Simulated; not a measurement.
Consider the ligand exchange at the Si–N bond: `N[SiH2]CCF` + HCl → `FCC[SiH2]Cl` + NH₃.

Calculated with an electronic-structure code (gas phase, PBE0-D4/def2-TZVP geometries, no zero-point term in ΔE). CCSD(T)/CBS is the MP2 limit (def2-TZVPP, def2-QZVPP) plus CCSD(T) − MP2 in def2-TZVPP, frozen cores. This one scheme is used for every species. Functionals use def2-TZVPP. Each species was taken in one conformer, which may not be the lowest.

| level | ΔE (eV) |
| --- | --- |
| PBE0-D4 | -0.58 |
| ωB97X-V | -0.56 |
| ωB97M-V | -0.56 |
| PBE | -0.57 |
| r2SCAN | -0.57 |
| MP2/def2-TZVPP | -0.56 |
| CCSD/def2-TZVPP | -0.52 |
| MP2/def2-QZVPP | -0.58 |

Task: What does CCSD(T)/CBS give? (Estimate.)

Result: Computed: -0.56 eV. The listed levels differ from it by -0.02, 0.00, 0.00, -0.01, -0.01, 0.00, 0.04, -0.02 eV.

Largest T1 diagnostic among the species: 0.010.

CCSD(T)/CBS has its own doubt, a few kJ/mol and more with outer-core shells, so smaller differences from it don't rank the levels.

Wall times of runs on species here: CCSD(T)/def2-TZVPP single point (4 runs), 0.25 s to 4.9 min each. They ran on 2 to 4 threads of various AMD EPYC and Arm Neoverse processors (where recorded). Some shared hosts; development build.
